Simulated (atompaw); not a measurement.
## Ranking PAW (atompaw) potentials for Md

All share these settings but for the change named:

Md, PAW, made with atompaw 4.2.0.5 (LDA (PW92), scalar-relativistic). Core [Xe] 4f14 5d10 6s2, reference 5f13 6p6 6d0 7s1.5 7p0 (charge +0.5). Waves: 7s (bound): rc 3.00 bohr; 7s channel at 0.45 Ry: rc 2.80 bohr; 6p (bound): rc 2.25 bohr; 7p (bound, empty): rc 2.25 bohr; 6d (bound, empty): rc 3.00 bohr; 6d channel at 1 Ry: rc 3.00 bohr; 5f (bound): rc 0.80 bohr; 5f channel at 0.1 Ry: rc 0.80 bohr. Local part: bessel scheme, radius 2.15 bohr. Core correction: smooth core density matched at 1.65 bohr. Augmentation charge: besselshape compensation charge, radius 2.80 bohr; PAW radius 3.00 bohr; waves and projectors: custom rrkj gramschmidtortho.

Cutoff: the first of the cutoffs (Ry, on a coarse ladder) from which the occupation-weighted sum of valence levels, in a spherical-Bessel basis at the reference potential, stays within 10 and 1 mRy of its value at 400 Ry; the density cutoff is not measured.

The base gives 300 Ry.

Of 6 variants that were run, those that failed, showed a ghost or another fault, or gave nearly equal values are left out.

**Question.** Rank these variants from softest to hardest (loose cutoff).
A. all radii scaled by about 1.27 (s 3.82, p 2.86, d 3.82, f 1.02 bohr); local potential bessel scheme, radius 2.74 bohr; augmentation besselshape compensation charge, radius 3.56 bohr; PAW radius 3.82 bohr; waves and projectors: custom rrkj gramschmidtortho; core correction smooth core density matched at 2.10 bohr
B. all radii scaled by about 1.11 (s 3.34, p 2.50, d 3.34, f 0.88 bohr); local potential bessel scheme, radius 2.38 bohr; augmentation besselshape compensation charge, radius 3.10 bohr; PAW radius 3.34 bohr; waves and projectors: custom rrkj gramschmidtortho; core correction smooth core density matched at 1.84 bohr
C. all radii scaled by about 1.18 (s 3.54, p 2.66, d 3.54, f 0.94 bohr); local potential bessel scheme, radius 2.54 bohr; augmentation besselshape compensation charge, radius 3.30 bohr; PAW radius 3.54 bohr; waves and projectors: custom rrkj gramschmidtortho; core correction smooth core density matched at 1.94 bohr

**Answer.** A (200 Ry), C (230 Ry), B (260 Ry).

Run times: 4 timed runs behind this took 15 s of wall time each, on one thread (processor not recorded).
